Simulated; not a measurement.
Reactions of C2H6Cl2Si (`C[SiH2]C(Cl)Cl`).

Calculated with an electronic-structure code (gas phase, PBE0-D4/def2-TZVP geometries, no zero-point term in ΔE). CBS: MP2 limit from def2 TZ/QZ plus the TZ coupled-cluster correction, frozen cores. This one scheme is used for every species, atoms too. Functionals use def2-TZVPP. B3LYP here is the variant with VWN-RPA as its local correlation; programs differ in this. Open shells (•) are unrestricted, without spin–orbit coupling. Spin–orbit coupling would lower the free atoms: a little for C, Cl, Si. Elements past krypton have def2 core potentials. Bonds to As, Te are less sure, by a few kJ/mol each and by 10 to 20 or more in all where they break to atoms, as the def2 sets lack core-valence functions. Scalar relativity is left out up to krypton. One conformer a species, not always the lowest.

```csv
reaction,HF/CBS(def2) (eV),r2SCAN-D4 (eV),B3LYP-D4 (eV),CCSD(T)/CBS(def2) (eV)
`C[SiH2]C(Cl)Cl` + `OB(O)[TeH]` → `C[SiH2][Te]B(O)O` + `ClCCl`,-0.83,-0.74,-0.73,-0.77
`C[SiH2]C(Cl)Cl` + H–F → `C[SiH2]C(F)Cl` + HCl,0.01,0.13,0.15,0.29
`C[SiH2]C(Cl)Cl` + H₂O → `C[SiH2]O` + `ClCCl`,-1.28,-0.97,-0.97,-0.92
`C[SiH2]C(Cl)Cl` + `NCF` → `C[SiH2]NCF` + `ClCCl`,-0.65,-0.47,-0.48,-0.48
`C[SiH2]C(Cl)Cl` → `[SiH3]C(Cl)Cl` + `[CH2]` (triplet),3.43,4.82,4.95,5.02
`C[SiH2]C(Cl)Cl` → 2 C• + 2 Cl• + 6 H• + Si•,28.40,38.53,38.23,38.41
`C[SiH2]C(Cl)Cl` + `[AsH3]` → `C[SiH2][AsH2]` + `ClCCl`,-0.40,-0.35,-0.32,-0.33
`C[SiH2]C(Cl)Cl` + `CO[SiH2]N` → `CN[SiH2]OC` + `[SiH3]C(Cl)Cl`,0.83,0.96,0.89,0.94
`C[SiH2]C(Cl)Cl` + `N[SiH2]F` → `C[SiH2]N[SiH2]F` + `ClCCl`,-0.82,-0.61,-0.62,-0.62
`C[SiH2]C(Cl)Cl` + H–F → `FC(Cl)Cl` + `C[SiH3]`,0.51,0.63,0.68,0.86
```

Largest T1 diagnostic: 0.012, for `OB(O)[TeH]`.

Wall-clock times of runs on species here (2 to 14 atoms): PBE0-D4/def2-TZVPP single point (21 runs), 0.15 to 4.2 s each on 2 to 4 threads, plus one NVIDIA H100 GPU for 2 of the runs; PBE0-D4/def2-TZVP vibrational analysis (14 runs), 0.8 s to 2.7 min each on 2 to 4 threads. They ran on various AMD EPYC, Arm Neoverse and Intel Xeon processors (where recorded). Some hosts and some GPUs were shared with other jobs. The program was a development build.
